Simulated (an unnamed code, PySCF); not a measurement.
Gas-phase reaction in SMILES: CNB(Cl)NC + 5 [H][H] (H2) → B (BH3) + 2 C (CH4) + Cl (HCl) + 2 N (NH3)
Geometries: B3LYP-D3(BJ)/def2-TZVP minima from the unnamed code, one conformer each, not searched for the lowest.

Quantity: energy of full hydrogenation (enthalpy at 298 K, with B3LYP-D3(BJ) rigid-rotor harmonic-oscillator terms from PySCF), in eV. Valence correlation only, unless marked. No spin-orbit coupling. No relativistic terms. CBS(X,Y): correlation extrapolated as X^-3; Hartree-Fock from the larger set.

| level | program | energy of full hydrogenation (eV) |
|---|---|---|
| HF/6-31G | unnamed code | 0.91 |

Estimate the value at CCSD(T)/CBS(cc-pV(T+d)Z,cc-pV(Q+d)Z) as computed with the unnamed code.

1.24 eV, so HF/6-31G differs from it by -0.33 eV.
